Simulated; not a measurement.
The numbers below are computed, except where a source is named.
Ionisation ladder of rubidium, from Rb9+ to Rb13+. Each ion is in the ground configuration listed by NIST, and IE = E(next ion) - E(this ion). Level of theory: scalar-relativistic Kohn-Sham, r2SCAN, spin-polarised, spherical densities, finite nucleus; open shells are filled with parallel spins first (spin-orbit coupling, left out, can overturn this in heavy ions); meta-GGA in the generalised Kohn-Sham scheme; Fermi nuclear charge, rms radius 4.2036 fm (a radial shooting solver on a logarithmic mesh with Libxc functionals).

species	configuration	E (hartree)	IE, Delta-SCF (eV)	<r> HOMO (bohr)	IE, NIST (eV)	kind	error (eV)
Rb9+	[Ar] 3d10	-2957.47481	278.23	0.511	277.1	exp.	+1.1
Rb10+	[Ar] 3d9	-2947.24995	317.36	0.498	313	theory	+4.3
Rb11+	[Ar] 3d8	-2935.58721	357.94	0.486	356	theory	+1.9
Rb12+	[Ar] 3d7	-2922.43316	399.85	0.475	400	theory	-0.2
Rb13+	[Ar] 3d6	-2907.73899	442.91	0.465	443	theory	-0.1

Reference values: NIST Atomic Spectra Database (exp. = measured, semi-emp. = semi-empirical, theory = theoretical value adopted there). Errors are taken from the NIST values before rounding. The ionisation energy per charge of the ion left behind rises most, in proportion, at Rb10+ ([Ar] 3d9), from 27.823 to 28.851 eV. Open shells are spherical and high-spin; term and fine-structure splittings are not resolved.

Timing: 6 timed runs behind this took 0.09 to 2.5 s of wall time each (median 0.09 s), on one thread (processor not recorded).
